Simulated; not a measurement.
Reactions of H6O3SSi2, SMILES `O[SiH2]S[SiH](O)O`.

Program: an electronic-structure code. Geometries: PBE0-D4/def2-TZVP. ΔE: electronic, gas phase. CBS: MP2 limit from def2 TZ/QZ plus the TZ coupled-cluster correction, frozen cores. This one scheme is used for every species, atoms too. Open shells (•) are unrestricted, without spin–orbit coupling. Spin–orbit coupling would lower the free atoms: a little for O, S, Si. Bonds to Ge are less sure, by a few kJ/mol each and by 10 to 20 or more in all where they break to atoms, as the def2 sets lack core-valence functions. Scalar relativity is left out up to krypton. Each species was taken in one conformer, which may not be the lowest. Close contacts that the SMILES don't draw, and that count in the energies: S···B 2.17 Å in `BC=S`.

**Question.** Order these by ΔE at CCSD(T)/CBS, lowest first. (An estimate is asked.)
A. `O[SiH2]S[SiH](O)O` → `O[SiH2]S` + `O[Si]O`
B. `O[SiH2]S[SiH](O)O` + `O[SiH2]O` → `O[SiH2]O[SiH](O)O` + `O[SiH2]S`
C. `O[SiH2]S[SiH](O)O` + HCl → `O[SiH](O)S[SiH2]Cl` + H₂O
D. `O[SiH2]S[SiH](O)O` → `[OH]`• + `O[SiH]S[SiH2]O`•
E. `O[SiH2]S[SiH](O)O` + `C[O][GeH2][OH]` → `[OH][GeH2][O][SiH](O)O` + `CS[SiH2]O`
F. `O[SiH2]S[SiH](O)O` + `C=C` → `C=C[SiH](O)S[SiH2]O` + H₂O
G. `O[SiH2]S[SiH](O)O` + `OBC=S` → `O[SiH2]S[Si](O)(O)O` + `BC=S`
H. `O[SiH2]S[SiH](O)O` → 6 H• + 3 O• + S• + 2 Si•

**Answer.** E (-114.5 kJ/mol), B (-61.4 kJ/mol), C (+2.9 kJ/mol), G (+13.8 kJ/mol), F (+100.7 kJ/mol), A (+210.9 kJ/mol), D (+568.4 kJ/mol), H (+4459.8 kJ/mol).

Largest T1 diagnostic: 0.021, for `BC=S`.

Wall times of runs on species here (2 to 15 atoms): PBE0-D4/def2-TZVP vibrational analysis (12 runs), 0.8 s to 3 min each on 2 to 4 threads, plus one NVIDIA H100 GPU for one of the runs; PBE0-D4/def2-TZVP relaxation (18 runs), 0.65 s to 4.3 min each on 2 to 4 threads, plus one NVIDIA H100 GPU for 7 of the runs. They ran on various AMD EPYC, Arm Neoverse and Intel Xeon processors (where recorded). Some hosts and some GPUs were shared, so the times are rough. The program was a development build.
